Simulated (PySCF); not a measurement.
**SMILES O=C[C@]12CCC[C@H]1C2, C7H10O**

Molfile (atoms numbered from 1):
```
C7H10O
     RDKit          3D

 18 19  0  0  0  0  0  0  0  0999 V2000
   -1.3589    2.6828   -0.6851 O   0  0  0  0  0  0  0  0  0  0  0  0
   -1.5905    1.5186   -0.4815 C   0  0  0  0  0  0  0  0  0  0  0  0
   -0.6406    0.5416    0.0487 C   0  0  2  0  0  0  0  0  0  0  0  0
    0.7624    0.9969    0.4007 C   0  0  0  0  0  0  0  0  0  0  0  0
    1.6219   -0.2731    0.3560 C   0  0  0  0  0  0  0  0  0  0  0  0
    0.9255   -1.2129   -0.6378 C   0  0  0  0  0  0  0  0  0  0  0  0
   -0.5398   -0.8498   -0.5654 C   0  0  1  0  0  0  0  0  0  0  0  0
   -1.1587   -0.6822    0.7745 C   0  0  0  0  0  0  0  0  0  0  0  0
   -2.5902    1.0884   -0.7044 H   0  0  0  0  0  0  0  0  0  0  0  0
    1.0863    1.7216   -0.3482 H   0  0  0  0  0  0  0  0  0  0  0  0
    0.8011    1.4827    1.3761 H   0  0  0  0  0  0  0  0  0  0  0  0
    1.6596   -0.7349    1.3429 H   0  0  0  0  0  0  0  0  0  0  0  0
    2.6459   -0.0573    0.0557 H   0  0  0  0  0  0  0  0  0  0  0  0
    1.2866   -1.0344   -1.6523 H   0  0  0  0  0  0  0  0  0  0  0  0
    1.1003   -2.2620   -0.3955 H   0  0  0  0  0  0  0  0  0  0  0  0
   -1.1665   -1.1265   -1.4012 H   0  0  0  0  0  0  0  0  0  0  0  0
   -0.6226   -1.0016    1.6533 H   0  0  0  0  0  0  0  0  0  0  0  0
   -2.2306   -0.7917    0.8518 H   0  0  0  0  0  0  0  0  0  0  0  0
  1  2  2  0
  3  2  1  6
  3  4  1  0
  4  5  1  0
  5  6  1  0
  6  7  1  0
  7  8  1  0
  7  3  1  0
  8  3  1  0
  2  9  1  0
  4 10  1  0
  4 11  1  0
  5 12  1  0
  5 13  1  0
  6 14  1  0
  6 15  1  0
  7 16  1  6
  8 17  1  0
  8 18  1  0
M  END
```

Computed with PySCF 2.14.0, TDDFT wB97X-D/def2-SVPD circular dichroism and optical rotation, one conformer, gas phase. Geometry: GFN2-xTB.

The molecule is flexible and this is one conformer; a measurement averages over conformers.

Q: Draw the ECD and absorption spectra from the lowest 16 states, each a Gaussian of half-width 0.25 eV at 1/e height.

A: 
```tsv
E (eV)	λ (nm)	Δε (L mol⁻¹ cm⁻¹)	ε (L mol⁻¹ cm⁻¹)
3.96	313	-0.04	0.332
4.06	305	-0.18	1.4
4.16	298	-0.56	4.3
4.26	291	-1.25	9.56
4.36	284	-2.01	15.5
4.46	278	-2.36	18.1
4.56	272	-2.01	15.5
4.66	266	-1.25	9.56
4.76	260	-0.56	4.3
4.86	255	-0.18	1.4
4.96	250	-0.04	0.332
5.06	245	-0.01	0.0572
5.16	240	0.00	0
5.26	236	0.00	0
5.36	231	0.00	0
5.46	227	0.00	0
5.56	223	0.00	0
5.66	219	0.00	0
5.76	215	0.00	0
5.86	211	0.00	0
5.96	208	0.00	0
6.06	204	0.00	0.237
6.16	201	0.00	2.9
6.26	198	+0.03	25.9
6.36	195	+0.22	167
6.46	192	+1.01	787
6.56	189	+3.45	2690
6.66	186	+8.56	6660
6.76	183	+15.39	12000
6.86	181	+20.05	15700
6.96	178	+18.81	14900
7.06	175	+12.44	10400
7.16	173	+5.44	5530
7.26	171	+1.61	2800
7.36	168	+1.78	2290
7.46	166	+4.30	2840
7.56	164	+6.38	3230
7.66	162	+6.19	2820
7.76	160	+4.25	1840
7.86	158	+2.43	1010
7.96	156	+2.08	857
8.06	154	+3.53	1630
8.16	152	+6.42	3340
8.26	150	+9.65	5470
8.36	148	+11.29	6940
8.46	146	+9.48	6900
8.56	145	+4.33	5710
8.66	143	-1.71	4690
8.76	141	-6.30	4760
8.86	140	-9.51	5610
8.96	138	-12.46	6170
```
Δε uses R in velocity form, ε uses f in length form. Only the states computed contribute, so the short-wavelength end is incomplete.

Run time: the PySCF run behind this (18 atoms in its input) took 2.2 min (wall time) on one thread of Arm Neoverse V2, with a peak memory of 1.1 GiB. The host was shared with other jobs, which can slow a run.
